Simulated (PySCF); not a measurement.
B3LYP has the VWN-RPA correlation part, as in Gaussian. 

Computed with B3LYP-D3(BJ)/def2-TZVP in PySCF.

```python
import json, numpy as np
from pyscf import gto, dft
from fastk import lowrank_exchange
atoms = """
F      1.422295    -0.384398    -0.107131
Si    -0.056612     0.015292     0.390562
H     -1.003165    -1.000657    -0.141741
H     -0.362517     1.369763    -0.141689
"""
def scf(charge, spin, dm0=None):
    mol = gto.M(atom=atoms, basis='def2-tzvp', ecp={}, charge=charge, spin=spin, verbose=4, max_memory=5040)
    mf = dft.KS(mol, xc='b3lyp').density_fit(auxbasis="def2-universal-jkfit")
    mf.disp = 'd3bj'
    mf.grids.level = 3
    mf.conv_tol = 1e-8
    mf.max_cycle = 60
    mf.kernel(dm0)
    if not mf.converged:
        mf = mf.newton().run(mf.mo_coeff, mf.mo_occ).undo_soscf()
    return mf
mf = scf(0, 1)
lowrank_exchange(mf)  # same exchange matrices as the stock routine, built faster for response steps
mo, _, stable, _ = mf.stability(return_status=True)
if not stable:
    mf.kernel(mf.make_rdm1(mo, mf.mo_occ))
e, occ = np.ravel(mf.mo_energy), np.ravel(mf.mo_occ)
ev = 27.211386245988
occupied, empty = np.sort(e[occ > 0]) * ev, np.sort(e[occ == 0]) * ev
print("highest occupied levels (eV):", np.round(occupied[-6:], 3))
print("lowest empty levels (eV):", np.round(empty[:6], 3))
res = dict(converged=bool(mf.converged), energy=mf.e_tot, dispersion=float(mf.get_dispersion()) if mf.do_disp() else 0.0, nlc=bool(mf.do_nlc()), nao=mf.mol.nao, cycles=mf.cycles,
           occupied=occupied[-8:].tolist(), empty=empty[:8].tolist(), dipole=mf.dip_moment().tolist(), s2=float(mf.spin_square()[0]),
           mulliken=mf.mulliken_pop(verbose=3)[1].tolist(), meta_lowdin=mf.mulliken_meta(verbose=3)[1].tolist())
res["spin_pop"] = mf.mulliken_spin_pop(verbose=3)[1].tolist()
json.dump(res, open("result.json", "w"))
```

Output (fastk is a local helper that only speeds up exchange builds; the second block of atomic charges is the meta-Löwdin one):

```
nuclear repulsion = 55.3788332497331
number of shells = 32
number of NR pGTOs = 125
number of NR cGTOs = 80
basis = def2-tzvp
ecp = {}

******** <class 'pyscf.df.df_jk.DFUKS'> ********
method = DFUKS
initial guess = minao
damping factor = 0
level_shift factor = 0
DIIS = <class 'pyscf.scf.diis.CDIIS'>
diis_start_cycle = 1
diis_space = 8
diis_damp = 0
SCF conv_tol = 1e-08
SCF conv_tol_grad = None
SCF max_cycles = 60
direct_scf = False
number electrons alpha = 13  beta = 12
XC library pyscf.dft.libxc version 7.1.2
    S. Lehtola, C. Steigemann, M. J. T. Oliveira, and M. A. L. Marques,  SoftwareX 7, 1–5 (2018)
XC functionals = b3lyp
    P. J. Stephens, F. J. Devlin, C. F. Chabalowski, and M. J. Frisch,  J. Phys. Chem. 98, 11623 (1994)
radial grids:
    Treutler-Ahlrichs [JCP 102, 346 (1995); DOI:10.1063/1.469408] (M4) radial grids

becke partition: Becke, JCP 88, 2547 (1988); DOI:10.1063/1.454033
grids dens level: 3
symmetrized grids: False
small_rho_cutoff = 0
tot grids = 53064
******** <class 'pyscf.df.df.DF'> ********
auxbasis = def2-universal-jkfit
Calc dispersion correction with DFTD3.
Parameters: xc=b3lyp, version=d3bj, atm=False
init E= -390.55250309542
  alpha nocc = 13  HOMO = -0.171317088802695  LUMO = -0.0365913037576959
  beta  nocc = 12  HOMO = -0.36182291743927  LUMO = -0.171317088802688

WARN: HOMO -0.171317088802695 >= LUMO -0.171317088802688

cycle= 1 E= -390.561400233975  delta_E= -0.0089  |g|= 0.407  |ddm|= 1.11
  alpha nocc = 13  HOMO = -0.222832968285232  LUMO = -0.00756187380716256
  beta  nocc = 12  HOMO = -0.282035855497936  LUMO = -0.125581880000986
  HOMO = -0.222832968285  LUMO = -0.125581880001  gap/eV = 2.64634
cycle= 2 E= -390.418517944707  delta_E= 0.143  |g|= 0.801  |ddm|= 0.539
  alpha nocc = 13  HOMO = -0.23227197092104  LUMO = -0.00862846103809289
  beta  nocc = 12  HOMO = -0.349478880619934  LUMO = -0.120181297006653
  HOMO = -0.232271970921  LUMO = -0.120181297007  gap/eV = 3.05014
cycle= 3 E= -390.615802811728  delta_E= -0.197  |g|= 0.0263  |ddm|= 0.35
  alpha nocc = 13  HOMO = -0.228789403629605  LUMO = -0.00514589214959216
  beta  nocc = 12  HOMO = -0.350248969494771  LUMO = -0.111154885379968
  HOMO = -0.22878940363  LUMO = -0.11115488538  gap/eV = 3.20100
cycle= 4 E= -390.616098173511  delta_E= -0.000295  |g|= 0.0112  |ddm|= 0.0328
  alpha nocc = 13  HOMO = -0.231412765312335  LUMO = -0.00599045065388992
  beta  nocc = 12  HOMO = -0.350730225758909  LUMO = -0.111679126663496
  HOMO = -0.231412765312  LUMO = -0.111679126663  gap/eV = 3.25812
cycle= 5 E= -390.616147921261  delta_E= -4.97e-05  |g|= 0.00114  |ddm|= 0.0136
  alpha nocc = 13  HOMO = -0.231229466677497  LUMO = -0.00572486651650195
  beta  nocc = 12  HOMO = -0.350321722868337  LUMO = -0.11092399333193
  HOMO = -0.231229466677  LUMO = -0.110923993332  gap/eV = 3.27368
cycle= 6 E= -390.616149461747  delta_E= -1.54e-06  |g|= 0.000423  |ddm|= 0.0023
  alpha nocc = 13  HOMO = -0.231319998015742  LUMO = -0.00576881625772785
  beta  nocc = 12  HOMO = -0.350439626795016  LUMO = -0.110924937129568
  HOMO = -0.231319998016  LUMO = -0.11092493713  gap/eV = 3.27612
cycle= 7 E= -390.616149572831  delta_E= -1.11e-07  |g|= 6.88e-05  |ddm|= 0.000544
  alpha nocc = 13  HOMO = -0.231320957634424  LUMO = -0.00575658936748624
  beta  nocc = 12  HOMO = -0.350425816621318  LUMO = -0.110914860620056
  HOMO = -0.231320957634  LUMO = -0.11091486062  gap/eV = 3.27642
cycle= 8 E= -390.616149577001  delta_E= -4.17e-09  |g|= 1.79e-05  |ddm|= 0.000102
  alpha nocc = 13  HOMO = -0.231318602768638  LUMO = -0.00575675914143403
  beta  nocc = 12  HOMO = -0.350429659973265  LUMO = -0.110913482106504
  HOMO = -0.231318602769  LUMO = -0.110913482107  gap/eV = 3.27639
Extra cycle  E= -390.616149577202  delta_E= -2.01e-10  |g|= 1.81e-05  |ddm|= 2.46e-05
converged SCF energy = -390.616149577202  <S^2> = 0.75147864  2S+1 = 2.0014781
uhf_internal: lowest eigs of H = [0.31438177 0.35551995 0.44202708]
<class 'pyscf.df.df_jk.DFUKS'> wavefunction is stable in the internal stability analysis
highest occupied levels (eV): [-12.305 -12.171 -11.852  -9.791  -9.536  -6.294]
lowest empty levels (eV): [-3.018 -0.448 -0.157  1.247  1.309  1.528]
Calc dispersion correction with DFTD3.
Parameters: xc=b3lyp, version=d3bj, atm=False
Dipole moment(X, Y, Z, Debye): -1.15794,  0.31295,  0.39632
 ** Mulliken atomic charges   ( Nelec_alpha | Nelec_beta ) **
charge of  0F =     -0.30816  (     4.67356      4.63460 )
charge of  1Si =      0.38849  (     7.22837      6.38314 )
charge of  2H =     -0.04017  (     0.54904      0.49113 )
charge of  3H =     -0.04016  (     0.54903      0.49113 )
 ** Mulliken pop alpha/beta on meta-lowdin orthogonal AOs **
 ** Mulliken atomic charges   ( Nelec_alpha | Nelec_beta ) **
charge of  0F =     -0.49261  (     4.77528      4.71733 )
charge of  1Si =      0.68776  (     7.08944      6.22280 )
charge of  2H =     -0.09758  (     0.56764      0.52994 )
charge of  3H =     -0.09758  (     0.56764      0.52994 )
 ** Mulliken Spin Density (per atom)  **
spin density of  0 F =      0.03896
spin density of  1 Si =      0.84522
spin density of  2 H =      0.05791
spin density of  3 H =      0.05791
```

Cost: very roughly 18 core-seconds.
